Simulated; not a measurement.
Ligand exchange: C2H3I + SiH3(SH) → C2H4S + SiH3I

Species: C2H3I (vinyl iodide) `C=CI`, singlet; SiH3(SH) (sulfanylsilane), singlet; C2H4S `C=CS`, singlet; SiH3I `[SiH3]I`, singlet. The partners trade I for SH: C–I and Si–SH bonds give way to C–SH and Si–I.

Shapes, held fixed at every level: PBE0-D4/def2-TZVP. Flexible molecules stand in one conformer, not always the lowest. Programs: an electronic-structure code. Electronic energies: no zero-point or thermal term.

**Question.** Estimate ΔE of this reaction.

**Answer.** The highest level, CCSD(T)/def2-TZVPP, gives ΔE = -26.8 kJ/mol; the levels span -39.2 to -26.8. The column of differences is taken from that level and isn't an error. No measured value is set beside it here. For atoms past krypton def2 sets carry core potentials with scalar relativity. Outer-core shells of I are correlated, in sets that cover them unevenly. Core time is wall time times threads, on shared x86 and Arm servers, and rough.

```
               level                    kind  ΔE (kJ/mol)  less CCSD(T)/def2-TZVPP core time (sum over the molecules)
       HF/def2-TZVPP            Hartree–Fock        -39.2                    -12.4                                  –
   PBE-D4/def2-TZVPP                     GGA        -33.8                     -7.0                               13 s
r2SCAN-D4/def2-TZVPP                meta-GGA        -35.5                     -8.7                               25 s
 B3LYP-D4/def2-TZVPP           global hybrid        -32.7                     -5.9                               18 s
  wB97X-V/def2-TZVPP  range-separated hybrid        -34.0                     -7.2                               37 s
      MP2/def2-TZVPP     perturbation theory        -28.8                     -2.0                                  –
  CCSD(T)/def2-TZVPP   coupled cluster or CI        -26.8                      0.0                            2.6 min
```

Time and hardware: 23 timed runs behind this (inputs of 5 to 7 atoms) took 1.2 to 46 s of wall time each (median 2.9 s), on 2 to 4 threads of AMD EPYC 7R13 or Arm Neoverse V1 (where recorded). Of these: PBE-D4/def2-TZVPP single point (4 runs, 5 to 7 atoms), 1.2 to 1.5 s each; r2SCAN-D4/def2-TZVPP single point (4 runs, 5 to 7 atoms), 2.2 to 2.9 s each; wB97X-V/def2-TZVPP single point (4 runs, 5 to 7 atoms), 3.2 to 4.5 s each; PBE0-D4/def2-TZVP vibrational analysis (3 runs, 5 to 6 atoms), 28 to 46 s each. Each time covers all that its run computed. Some hosts were shared, so the times are rough. The program was a development build.
